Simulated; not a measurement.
Input for the program:
Input:
```yaml
crystal:
  periodic: [false, false, false]
  atoms:
    - {symbol: Ge, position_ang: [0.01332486, -0.01119836, 0.43892087]}
    - {symbol: F, position_ang: [0.62471047, 1.17087434, -0.77062296]}
    - {symbol: F, position_ang: [-1.01479405, -1.69098774, -1.40443729]}
basis:
  gaussian:
    orbitals: 6-31G__.json
hamiltonian:
  xc: hf
scf: {lower_state_search: standard}
magnetization: {spin_polarized: true}
```
The basis file holds 6-31G** in the JSON format of the Basis Set Exchange. The molecule is GeF2 with one Ge–F bond stretched to 1.5 times its length.

Problem. What does this run give for the number of basis functions, <S^2>, total energy?

Solution. 
| Item | Value |
|---|---|
| number of basis functions | 65 |
| <S^2> | 0.746 |
| total energy | -2273.8963 Eh |

The d functions are Cartesian. The state is a broken-symmetry singlet with 25 electrons of each spin, so <S^2> isn't zero as in a pure singlet.
